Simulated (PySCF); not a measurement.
NICS in rings of unrelated molecules.

Definitions: NICS(0) = −σiso at the ring centroid; NICS(1) = −σiso and NICS(1)zz = −σzz at ±1 Å along the ring normal z. Level: GIAO PBE0/pcSseg-1 (PySCF, non-relativistic, gas phase) on the GFN2-xTB geometries, one conformer each. Atom numbers follow the mapped SMILES.

Question: Order these rings by mean NICS(1)zz, lowest (most negative) first (ppm).
A. ring C5–C6–C7–C8–C9–O10 in `[CH3:1][C:2]([CH3:3])([CH3:4])[c:5]1[cH:6][cH:7][cH:8][cH:9][o+:10]1` (charge +1)
B. ring C4–C5–C6–C7–O8 in `[CH3:1]/[CH:2]=[P:3]\[c:4]1[cH:5][cH:6][cH:7][o:8]1`
C. ring C5–C6–C7–O8–C9 in `[SiH3:1][CH2:2]/[P:3]=[P:4]\[c:5]1[cH:6][cH:7][o:8][cH:9]1`
D. ring C3–C4–O5–C6–Si7–O9 in `[SiH3:1][CH2:2][C@@H:3]1[CH2:4][O:5][CH2:6][Si@H:7]([Cl:8])[O:9]1`
E. ring C3–C4–C5–C7 in `[CH3:1][O:2][C:3]1=[CH:4][C@H:5]([F:6])[C:7]1=[O:8]`
F. ring C2–O3–C4–C5–O8 in `[CH3:1][C+:2]1[O:3][CH2:4][C@H:5]([CH2:6][Cl:7])[O:8]1` (charge +1)
G. ring P3–C5–C6–C7–C8 in `[CH:1]#[C:2][P@:3]1(=[O:4])[CH:5]=[CH:6][CH2:7][CH2:8]1`

Answer: C (-27.6), B (-25.9), A (-22.0), F (-4.8), G (-3.5), E (-2.4), D (3.9).

```tsv
SMILES	ring	NICS(0)	NICS(1)	NICS(1)zz	HOMA	rms pucker (Å)	ring atoms with four or more neighbours
[SiH3]C/P=P\c1ccoc1	5-membered ring with O; formal bonds all aromatic	-10.9	-9.5	-27.6	0.47	0.00	0
C/C=P\c1ccco1	5-membered ring with O; formal bonds all aromatic	-11.4	-10.2	-25.9	0.51	0.00	0
CC(C)(C)c1cccc[o+]1	6-membered ring with O; formal bonds all aromatic	-5.6	-9.4	-22.0	0.84	0.00	0
C[C+]1OC[C@H](CCl)O1	5-membered ring with 2 O; formal bonds all single	-5.7	-2.9	-4.8	–	0.01	2
C#C[P@]1(=O)C=CCC1	5-membered ring with P; formal bonds 1 double, 4 single	-3.1	-3.8	-3.5	–	0.11	3
COC1=C[C@H](F)C1=O	4-membered carbocycle; formal bonds 1 double, 3 single	-1.5	-4.5	-2.4	–	0.01	1
[SiH3]C[C@@H]1COC[Si@H](Cl)O1	6-membered ring with 2 O and Si; formal bonds all single	-1.3	-1.2	3.9	–	0.21	4
```

NICS(0) gives another order. The isotropic NICS(1) gives another order. HOMA uses Krygowski's 1993 parameters; it is left out where a ring has a four-coordinate atom, a triple bond, no multiple bond or a kind of bond without parameters. NICS(1) and NICS(1)zz are means over the two faces.

Run times: 7 timed runs behind this (PBE0/pcSseg-1 NMR shielding; inputs of 13 to 23 atoms) took 16 to 89 s of wall time each (median 39 s), on one thread of various Arm Neoverse and Intel Xeon processors (where recorded). Some hosts were shared with other jobs, which can slow a run.
